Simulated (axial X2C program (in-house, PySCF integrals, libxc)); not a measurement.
# Estimating the spin–orbit splitting of the π levels of AtBr

All values were computed with an axial X2C code built on PySCF integrals. Spin-free means the one-electron spin-free X2C Hamiltonian; two-component (2c) means X2C with spin–orbit coupling and atomic mean-field two-electron Coulomb and Gaunt terms, so the difference of the two also holds small scalar two-electron terms. Basis: At dyall-cv3z [12s14p10d5f1g], Br dyall-cv3z [8s9p6d4f1g] (cores contracted in-house); Gaussian nuclei, density fitting, unrestricted open shells. Masses: At 209.987 u, Br 78.918 u.

Hartree–Fock at 2.632 Å, closed shell. Valence p splittings ε(p3/2) − ε(p1/2) of spherical Dirac–Hartree–Fock atoms with fractionally filled p shells: At 6p 3.442 eV, Br 4p 0.555 eV.

```json
{"filled π level (eV), spin-free": "-12.33", "At p share": "0.23", "Br p share": "0.75"}
{"filled π level (eV), spin-free": "-10.02", "At p share": "0.76", "Br p share": "0.23"}
```

In first order a p shell splits by 3ζ/2 and a π orbital by ζ. Estimate the splitting of each π level from the shares.

level -12.33 eV: (2/3) × (0.23 × 3.442 + 0.75 × 0.555) = 0.82 eV; level -10.02 eV: (2/3) × (0.76 × 3.442 + 0.23 × 0.555) = 1.82 eV.

The two-component Hartree–Fock calculation gives:

| ε(ω = 1/2) (eV) | σ share of it | ε(ω = 3/2) (eV) | splitting (eV) | estimate (eV) |
| --- | --- | --- | --- | --- |
| -12.103 | 0.31 | -11.704 | 0.40 | 0.82 |
| -10.578 | 0.23 | -9.159 | 1.42 | 1.82 |

The estimate leaves out the mixing of π1/2 with σ1/2 levels, which pushes the ω = 1/2 spinor up or down, the d and f parts of the orbital, small shares of the strongly split outer-core p shell of a metal, the Gaunt term (absent from the atomic values), and the change of the atomic p orbitals with charge; Löwdin shares depend on the basis.

Cost: 3 timed runs behind this (inputs of 2 atoms) needed 4.7 to 39 s of wall time each, on one thread of Arm Neoverse V1. The hosts were shared with other jobs, which can slow a run.
